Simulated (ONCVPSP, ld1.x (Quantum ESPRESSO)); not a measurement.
**Hardness and transferability of assorted potentials**

Generated with ld1.x 7.5 (TM, RRKJ, ultrasoft, PAW), atompaw 4.2 or ONCVPSP 4.0.1. The cutoff is in Ry: for ld1.x and atompaw files where the sum of valence levels is converged to 10 mRy in a Bessel basis, for ONCV files where the hardest occupied wave has 1 mHa per electron of residual kinetic energy. The error is the largest all-electron minus pseudo excitation energy over each file’s own test configurations (ionisations up to +4, promotions, holes and added fractions of an electron), all of which were solved. The labels leave out finer settings (local radius, basis sizes, second energies), which also bear on the numbers. Spin-polarised tests are not counted. The rows are a selection from randomly drawn settings: files with unsolved tests, undetermined cutoffs or missed reference levels are left out.

A true bound ghost makes a file unfit for plane-wave use even where its test errors are small: the radial tests pick states by their node count and pass the ghost by.

| element | potential | cutoff (Ry) | largest error (meV) | bound ghosts |
| --- | --- | --- | --- | --- |
| Ar | PAW, LDA (PZ), non-relativistic, rc 1.00/1.45 (sp), local smoothed, core correction yes, reference 3s2 3p6 | 40 | -69 | s |
| Cu | ONCV, PBEsol, scalar-relativistic, rc 1.00/0.85/0.80 (spd), local d, core correction yes, reference 3s2 3p6 3d9, qcut 12.9/15.3/19.8, projectors 2/2/0 | 292 | -4.4 | none |
| Rh | ONCV, PBEsol, scalar-relativistic, rc 1.35/1.35/1.40 (spd), local smoothed, core correction yes, reference 4s2 4p6 4d8 5s1, qcut 7.2/11.5/8.1, projectors 2/2/1 | 79 | -2.2 | none |
| Pm | ONCV, PBEsol, scalar-relativistic, rc 2.54/2.65/3.45/3.75 (spdf), local smoothed, core correction yes, reference 5s2 5p6 5d1 6s1, qcut 5.7/4.2/3.6/3, projectors 2/3/1/2 | 22 | +11 | none |
| Ta | ONCV, PBEsol, scalar-relativistic, rc 1.70/1.55/2.50/1.15 (spdf), local smoothed, core correction no, reference 4f14 5s2 5p6 5d3, qcut 8.4/7.3/6.1/14.1, projectors 3/2/1/1 | 185 | +389 | s |
| Pu | ONCV, PBEsol, scalar-relativistic, rc 3.35/2.05/3.15/1.90 (spdf), local f, core correction no, reference 5f6 6p6 7s1.5, qcut 1.8/4.7/3.2/8.3, projectors 3/1/2/0 | 60 | +110 | s, p |

(1) Fill in the row for Ga: ONCV, PBE, scalar-relativistic, rc 1.70/1.35/0.95 (spd), local d, core correction no, reference 3d10 4s2, qcut 4.3/4.9/13.2, projectors 2/3/0.

(2) Fill in the row for Pm: ONCV, LDA (Perdew-Zunger), scalar-relativistic, rc 2.30/3.10/2.75 (spd), local smoothed, core correction yes, reference 5s2 5p6 5d1 6s1 6p1, qcut 6.3/5.5/6.7, projectors 2/2/2.

Answers

(1) cutoff 177 Ry, largest error +87 meV, bound ghosts: s, p.

(2) cutoff 23 Ry, largest error -15 meV, bound ghosts: none.

Time and hardware: 7 timed runs behind this needed 4.2 to 8.2 s of wall time each (median 5.4 s), on one thread (processor not recorded).
